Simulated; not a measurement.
Results of a calculation; reference values are marked as such.
Fr74+, 13 electrons, occupied as [Ne] 3s2 3p1 (the NIST ground configuration). Code: a radial shooting solver on a logarithmic mesh with Libxc functionals. Model: Dirac Kohn-Sham, BLYP, spin-unpolarised, spherical densities, finite nucleus; open shells fill j = l - 1/2 first; Fermi nuclear charge, rms radius 5.6951 fm.

Normalised radial functions P(r) = r R(r) (large component), r in bohr:

```
   r/bohr * 2s1/2, o 2p1/2 (the largest magnitude, 4.14, reaches the edge; | marks zero, & curves that meet)
  0.00169                             | o      *
 0.002097                             | o       *
 0.002603                             | o        *
  0.00323                             |  o         *
 0.003977                             |   o         *
 0.004936                             |    o        *
 0.006127                             |     o        *
 0.007604                             |       o     *
 0.009437                             |         o  *
  0.01171                             |         *  o
  0.01442                             |     *         o
   0.0179                             |*                 o
  0.02221                       *     |                     o
  0.02757                *            |                        o
  0.03421         *                   |                          o
  0.04246    *                        |                          o
  0.05228  *                          |                        o
  0.06489    *                        |                    o
  0.08053         *                   |              o
  0.09995                *            |         o
    0.124                      *      |    o
   0.1527                          *  | o
   0.1895                            *|o
   0.2352                             &
    0.292                             &
   0.3624                             &
   0.4497                             &
```

2s1/2: eigenvalue -25110 eV, 1 radial node at r = 0.0183 bohr, <r> = 0.0608 bohr, 90 % of the charge inside 0.0955 bohr. 2p1/2: eigenvalue -24526 eV, 0 radial nodes, <r> = 0.0494 bohr, 90 % of the charge inside 0.0830 bohr.

Timing: the calculation behind this took 0.07 s of wall time on one thread (processor not recorded).
